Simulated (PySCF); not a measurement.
One of the candidates below gave these computed data.

All candidates are C6H12Se.

- Rotational structure: rotational constants A, B, C: 3.016, 1.228, 0.916 GHz [PBE0-D3(BJ)/def2-SVP]
- UV, strongest line: among the 6 lowest singlet transitions: S6 at 6.06 eV (205 nm, f = 0.055) [TDDFT B3LYP/def2-SVPD]
- UV, first state: lowest singlet excitation: 3.83 eV (324 nm, f = 0.000) [TDDFT B3LYP/def2-SVPD]
- Polarisability: 100.6 au [B3LYP/def2-SVPD]
- Dipole: 1.89 D [B3LYP/def2-SVPD]

The electronic properties come from PySCF, for the isolated species, density fitting. Levels stand in brackets. The structure is a single PBE0-D3(BJ)/def2-SVP conformer in the gas phase; no vibrational or solvent corrections. Relativistic effects, spin–orbit coupling among them, are left out although an element past zinc is present.

Task: Which candidate is it?
A. `CCCCC(C)=[Se]`
B. `[SeH]CC1CCCC1`
C. `CCC[C@@H]1C[C@@H]1[SeH]`
D. `CCC[C@@H]1C[C@H]1[SeH]`
E. `CC(C)[C@@H]1CC[Se]1`

Result: E. It is `CC(C)[C@@H]1CC[Se]1`. Numbering: `[CH3:1][CH:2]([CH3:3])[C@@H:4]1[CH2:5][CH2:6][Se:7]1`. S1 is mainly HOMO→LUMO (weight 0.99); the largest Löwdin shares of the orbital it empties are 0.74 on the selenium bonded to 2 C, 0.09 on an sp3 carbon bound to selenium and 0.08 on an sp3 carbon bound to selenium, of the orbital it fills 0.54 on the selenium bonded to 2 C and 0.13 on each of 2 atoms of one kind (sp3 carbon bound to selenium). The optimised geometry has point group C1 and is an asymmetric top.

The others, at the same levels:
- `CCC[C@@H]1C[C@H]1[SeH]` fails: its computed lowest singlet excitation is 4.83 eV (257 nm, f = 0.004) (against 3.83 eV), rotational constant A is 2.829 GHz (against 3.016 GHz) and smallest rotational constant is 0.735 GHz (against 0.916 GHz).
- `CCCCC(C)=[Se]` fails: its computed lowest singlet excitation is 2.11 eV (586 nm, f = 0.000) (against 3.83 eV), static isotropic polarisability is 104.5 au (against 100.6 au) and rotational constant A is 2.373 GHz (against 3.016 GHz).
- `CCC[C@@H]1C[C@@H]1[SeH]` fails: its computed lowest singlet excitation is 4.86 eV (255 nm, f = 0.003) (against 3.83 eV), rotational constant A is 2.441 GHz (against 3.016 GHz) and smallest rotational constant is 0.751 GHz (against 0.916 GHz).
- `[SeH]CC1CCCC1` fails: its computed lowest singlet excitation is 4.84 eV (256 nm, f = 0.006) (against 3.83 eV), static isotropic polarisability is 97.9 au (against 100.6 au) and rotational constant A is 3.358 GHz (against 3.016 GHz).

Each candidate is one conformer, not necessarily the lowest. Dipoles, sizes and rotational constants follow the conformer. The torsions of the flexible species, by atom-mapped SMILES:
- `[CH3:1][CH:2]([CH3:3])[C@@H:4]1[CH2:5][CH2:6][Se:7]1`: C1–C2–C4–C5 169°
- `[CH3:1][CH2:2][CH2:3][C@@H:4]1[CH2:5][C@H:6]1[SeH:7]`: C1–C2–C3–C4 -63°, C2–C3–C4–C5 160°, H–Se7–C6–C5 -77°
- `[CH3:1][CH2:2][CH2:3][CH2:4][C:5]([CH3:6])=[Se:7]`: C1–C2–C3–C4 61°, C2–C3–C4–C5 59°, C3–C4–C5–C6 65°
- `[CH3:1][CH2:2][CH2:3][C@@H:4]1[CH2:5][C@@H:6]1[SeH:7]`: C1–C2–C3–C4 180°, C2–C3–C4–C5 158°, H–Se7–C6–C5 -149°

The conformers of `[SeH]CC1CCCC1` aren't listed.

Wall times with 19 atoms in the input: PBE0-D3(BJ)/def2-SVP geometry optimisation (5 runs), 42 s to 1.9 min each; TDDFT B3LYP/def2-SVPD (5 runs), 47 s to 2.6 min each. They ran on one thread of Intel Xeon 6975P-C (where recorded). Each time covers all that its run computed. Some hosts were shared, so the times are rough.
